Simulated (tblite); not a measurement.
Species: C7H14O3.
Atom-mapped SMILES: `[CH3:1][O:2][C@H:3]([CH3:4])[C:5](=[O:6])[O:7][CH:8]([CH3:9])[CH3:10]` (hydrogens: H11, H12, H13 on C1; H14 on C3; H15, H16, H17 on C4; H18 on C8; H19, H20, H21 on C9; H22, H23, H24 on C10)

Computed with GFN2-xTB (tblite), gas phase: L-BFGS steps from a force-field or distance-geometry start until the largest atomic force falls under 0.01 eV/Å.

Geometry at step 5:
```
atom  x, y, z in Å
C1     -3.2721   -0.7788    1.1888
O2     -2.7969   -0.8243   -0.1379
C3     -1.6995    0.0214   -0.4014
C4     -1.5478    0.1294   -1.9215
C5     -0.3774   -0.4809    0.2114
O6     -0.2139   -1.5250    0.7767
O7      0.5899    0.4331    0.0409
C8      1.9210    0.1309    0.5237
C9      2.6557   -0.7287   -0.5010
C10     2.6361    1.4537    0.7687
H11    -2.5136   -1.1358    1.8826
H12    -4.1426   -1.4343    1.2428
H13    -3.5786    0.2384    1.4645
H14    -1.8896    1.0199    0.0263
H15    -1.3242   -0.8492   -2.3406
H16    -0.7510    0.8246   -2.1679
H17    -2.4832    0.4810   -2.3465
H18     1.8170   -0.4171    1.4660
H19     2.7115   -0.2039   -1.4526
H20     2.1328   -1.6704   -0.6507
H21     3.6627   -0.9405   -0.1544
H22     3.6374    1.2651    1.1496
H23     2.0995    2.0571    1.4984
H24     2.7149    2.0169   -0.1582
```

Task: Give the atomic forces at this geometry.

Result: 
```json
{"atom": "C1", "Fx (eV/Å)": "-0.026", "Fy (eV/Å)": "-0.026", "Fz (eV/Å)": "-0.103"}
{"atom": "O2", "Fx (eV/Å)": "0.084", "Fy (eV/Å)": "0.028", "Fz (eV/Å)": "0.007"}
{"atom": "C3", "Fx (eV/Å)": "0.042", "Fy (eV/Å)": "-0.078", "Fz (eV/Å)": "0.022"}
{"atom": "C4", "Fx (eV/Å)": "0.024", "Fy (eV/Å)": "-0.027", "Fz (eV/Å)": "0.062"}
{"atom": "C5", "Fx (eV/Å)": "0.170", "Fy (eV/Å)": "0.288", "Fz (eV/Å)": "-0.054"}
{"atom": "O6", "Fx (eV/Å)": "-0.092", "Fy (eV/Å)": "-0.205", "Fz (eV/Å)": "0.071"}
{"atom": "O7", "Fx (eV/Å)": "-0.116", "Fy (eV/Å)": "0.012", "Fz (eV/Å)": "-0.031"}
{"atom": "C8", "Fx (eV/Å)": "-0.116", "Fy (eV/Å)": "0.013", "Fz (eV/Å)": "-0.075"}
{"atom": "C9", "Fx (eV/Å)": "-0.049", "Fy (eV/Å)": "0.006", "Fz (eV/Å)": "-0.024"}
{"atom": "C10", "Fx (eV/Å)": "-0.016", "Fy (eV/Å)": "0.054", "Fz (eV/Å)": "0.012"}
{"atom": "H11", "Fx (eV/Å)": "0.085", "Fy (eV/Å)": "-0.020", "Fz (eV/Å)": "0.173"}
{"atom": "H12", "Fx (eV/Å)": "0.101", "Fy (eV/Å)": "0.023", "Fz (eV/Å)": "-0.118"}
{"atom": "H13", "Fx (eV/Å)": "0.050", "Fy (eV/Å)": "0.027", "Fz (eV/Å)": "0.001"}
{"atom": "H14", "Fx (eV/Å)": "0.025", "Fy (eV/Å)": "0.061", "Fz (eV/Å)": "-0.016"}
{"atom": "H15", "Fx (eV/Å)": "-0.009", "Fy (eV/Å)": "0.025", "Fz (eV/Å)": "0.043"}
{"atom": "H16", "Fx (eV/Å)": "0.011", "Fy (eV/Å)": "-0.014", "Fz (eV/Å)": "0.015"}
{"atom": "H17", "Fx (eV/Å)": "-0.013", "Fy (eV/Å)": "0.004", "Fz (eV/Å)": "-0.007"}
{"atom": "H18", "Fx (eV/Å)": "-0.030", "Fy (eV/Å)": "-0.092", "Fz (eV/Å)": "0.028"}
{"atom": "H19", "Fx (eV/Å)": "-0.002", "Fy (eV/Å)": "0.002", "Fz (eV/Å)": "0.013"}
{"atom": "H20", "Fx (eV/Å)": "-0.016", "Fy (eV/Å)": "0.017", "Fz (eV/Å)": "0.028"}
{"atom": "H21", "Fx (eV/Å)": "0.001", "Fy (eV/Å)": "0.005", "Fz (eV/Å)": "0.024"}
{"atom": "H22", "Fx (eV/Å)": "-0.050", "Fy (eV/Å)": "-0.037", "Fz (eV/Å)": "-0.025"}
{"atom": "H23", "Fx (eV/Å)": "-0.030", "Fy (eV/Å)": "-0.046", "Fz (eV/Å)": "-0.053"}
{"atom": "H24", "Fx (eV/Å)": "-0.031", "Fy (eV/Å)": "-0.022", "Fz (eV/Å)": "0.006"}
```

The largest, 0.34 eV/Å, acts on C5; the rms over all components is 0.069 eV/Å. The forces sum to zero within rounding, as they must for an isolated molecule in no field.

Task: Give the force on C5 in Eh/bohr and in nN.

Result: 0.339 eV/Å ÷ 51.422 = 0.00659 Eh/bohr, and 0.339 eV/Å × 1.602 = 0.54 nN.

Task: How far is this geometry from the end of the optimisation?

Result: 0.020 eV above it, and 0.062 Å rms away after alignment. The bonds farthest from their final lengths, with half the difference of the two atoms' forces along the bond (positive lengthens):

```tsv
bond	now (Å)	final (Å)	force along bond (eV/Å)
C3–C5	1.541	1.532	-0.02
C5–O7	1.342	1.333	-0.20
O7–C8	1.448	1.441	-0.01
O2–C3	1.410	1.404	-0.05
C1–H11	1.088	1.093	+0.13
C5=O6	1.199	1.202	+0.23
```

The angle farthest from its final value is O2–C1–H12, 107.2° against 105.9°.
